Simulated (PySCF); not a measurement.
Molecule: SMILES [GeH3][O][SiH2][SeH], GeH6OSeSi.

Numbering as in the mapped SMILES `[GeH3:1][O:2][SiH2:3][SeH:4]` (H(Xn): hydrogen on atom n).

Geometry PBE0-D3(BJ)/def2-SVP throughout; GIAO in PySCF 2.14.0 with density-fitted response routines, gas phase, one conformer, non-relativistic; equivalent atoms averaged; basis pcSseg-2.

**Question.** How do the absolute shieldings σ depend on the functional? (ppm; last column core-seconds on shared hosts with different chips, so compare them loosely; the GGAs took longer than the global hybrids here, which isn't the general rule, and the cause wasn't traced)

**Answer.** 
```csv
functional,kind,Ge1,O2,Si3,Se4,H(Si3),H(Ge1),H(Se4),core-s
HF,Hartree–Fock,1593.1,327.1,406.6,2174.8,26.61,27.03,30.63,35
LDA,LDA,1315.5,280.9,310.8,1969.3,24.47,25.12,29.33,52
PBE,GGA,1366.4,279.5,337.0,1988.6,25.15,25.82,30.13,60
BLYP,GGA,1348.1,273.6,327.3,1934.6,25.48,26.05,30.58,62
BP86,GGA,1355.4,279.1,335.6,1977.8,25.22,25.84,30.22,61
OPBE,GGA,1401.9,288.0,368.3,2049.2,25.29,25.99,30.08,62
KT2,GGA,1424.1,280.6,362.6,2021.4,25.19,25.88,30.09,65
KT3,GGA,1434.5,281.8,373.6,2020.0,25.62,26.28,30.49,64
B97-D,GGA,1370.2,280.9,353.4,1963.7,25.60,26.08,30.50,59
B3LYP,global hybrid,1396.5,288.1,341.7,1993.9,25.71,26.23,30.51,53
PBE0,global hybrid,1427.2,296.2,355.1,2057.7,25.50,26.09,30.13,54
mPW1PW91,global hybrid,1421.3,295.6,354.1,2048.1,25.59,26.15,30.22,51
WP04,global hybrid,1389.1,282.7,347.8,1922.8,26.61,27.00,31.27,48
B97-2,global hybrid,1423.5,294.8,363.2,2038.5,25.72,26.25,30.36,47
BHandHLYP,global hybrid,1470.7,305.1,364.2,2067.4,26.05,26.51,30.48,46
CAM-B3LYP,range-separated hybrid,1408.7,299.2,344.9,2021.2,25.74,26.20,30.38,69
wB97X-D,range-separated hybrid,1420.2,300.0,356.3,2050.1,25.74,26.26,30.39,66
LC-wPBE,range-separated hybrid,1424.2,313.6,359.1,2082.8,25.81,26.28,30.25,72
```

**Question.** Which nucleus moves most, in ppm?

**Answer.** Ge1 (germanium bonded to O, 3 H): from 1315.5 ppm with LDA to 1593.1 ppm with HF. The smallest spread is 1.91 ppm, at H(Ge1).

Relativistic effects, spin–orbit coupling among them, are left out; they matter for Ge, Se and for the light atoms bonded to it.
